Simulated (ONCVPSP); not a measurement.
Scattering properties, ONCV potential for Te (Z = 52)

* Element: tellurium (Te)
* Generator: ONCVPSP 4.0.1
* Type: optimised norm-conserving Vanderbilt (ONCV)
* Functional: PBEsol
* Relativity: scalar-relativistic
* Frozen core: [Ar] 3d10
* Valence charge: 24
* Reference configuration: 4s2 4p6 4d10 5s2 5p4
* Partial waves: 4s+5s: rc 1.40 bohr, ncon 4, nbas 7, qcut 9.3 1/bohr, 2 projectors; 4p+5p: rc 1.60 bohr, ncon 5, nbas 9, qcut 8.3 1/bohr, 2 projectors; 4d: rc 1.25 bohr, ncon 4, nbas 9, qcut 12.1 1/bohr, 2 projectors, debl 1.5 Ha
* Local potential: polynomial inside 0.90 bohr (lpopt 5, dvloc0 4 Ha)
* Core correction: none

In the d channel the program set the typed energies aside and used -1.528, 0.250 Ha.

The phase is arctan(r·R′/R) of the radial function R(r), unwrapped; energies in Ha, scanned from -8 to 5 Ha. A pole is an energy at which the radial function vanishes at the test radius. The pseudo phase is shifted by a multiple of π to meet the all-electron one at the reference energy, and phase errors are pseudo minus all-electron; the curves can meet again beyond the range given. Levels narrower than the energy grid can be missing from the lists of poles.

```
channel  radius (bohr)  reference energy (Ha)  poles, all-electron  poles, pseudo  unbroken range about the reference energy with phases within 0.05 rad  phase error 1 Ha above the reference energy (rad)
      s           1.42                  -0.56                -5.74          -5.74                                                        the whole range                                             -0.001
      p           1.62                  -0.22                -4.03          -4.03                                                        the whole range                                             -0.000
      d           1.27                  -1.53                 0.05           0.05                                                        the whole range                                             +0.000
```

Phases in the d channel:

```
E (Ha)  all-electron  pseudo
 -7.96         1.283   1.283
 -7.24         1.258   1.258
 -6.52         1.224   1.224
 -5.80         1.177   1.177
 -5.08         1.107   1.107
 -4.36         0.990   0.990
 -3.64         0.756   0.756
 -2.92         0.183   0.183
 -2.20        -0.737  -0.737
 -1.48        -1.228  -1.228
 -0.76        -1.440  -1.440
 -0.04        -1.559  -1.559
  0.68        -1.643  -1.643
  1.40        -1.716  -1.716
  2.12        -1.792  -1.792
  2.84        -1.883  -1.883
  3.56        -2.013  -2.013
  4.28        -2.231  -2.231
  5.00        -2.658  -2.658
```

The ONCVPSP run behind this took 8.1 s of wall time on one thread (processor not recorded).
